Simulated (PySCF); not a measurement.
**(MgTe)5 ring: computed shieldings and shifts**

(MgTe)5 ring, Mg5Te5, point group C1.

Bonds: Mg1-Te2 2.610 Å, Mg1-Te10 2.603 Å, Te2-Mg3 2.610 Å, Mg3-Te4 2.610 Å, Te4-Mg5 2.611 Å, Mg5-Te6 2.604 Å, Te6-Mg7 2.611 Å, Mg7-Te8 2.606 Å, Te8-Mg9 2.609 Å, Mg9-Te10 2.612 Å.

GIAO calculations in PySCF on the PBE0-D3(BJ)/def2-SVP structure: isolated species, scalar relativity only through the core potential, equivalent atoms averaged; basis pcSseg-1 (def2-TZVP on Te).

Q: Give the isotropic shieldings (ppm) with KT2, PBE0.

A: 
| atoms | environment | KT2 | PBE0 |
| --- | --- | --- | --- |
| Mg1/Mg3/Mg5/Mg7/Mg9 | Mg bonded to 2 Te | 418 | 415 |
| HOMO–LUMO gap (eV) | – | 2.44 | 3.98 |

Q: Which part of the shielding of Mg1/Mg3/Mg5/Mg7/Mg9 depends on the functional?

A: Diamagnetic: KT2 716, PBE0 713 ppm; paramagnetic: KT2 -298, PBE0 -298 ppm.

Te is described by an effective core potential, so it has no shielding of its own here; spin–orbit effects on the atoms bonded to it, which can be large, are absent, and the values of these neighbours are rough.

Wall times with 10 atoms in the input: KT2/pcSseg-1 Te:def2-TZVP NMR shielding, 5 min; PBE0/pcSseg-1 Te:def2-TZVP NMR shielding, 8.4 min. They ran on one thread of Intel Xeon at 2.5 GHz. This isn't a like-for-like benchmark. The hosts were shared with other jobs, which can slow a run.
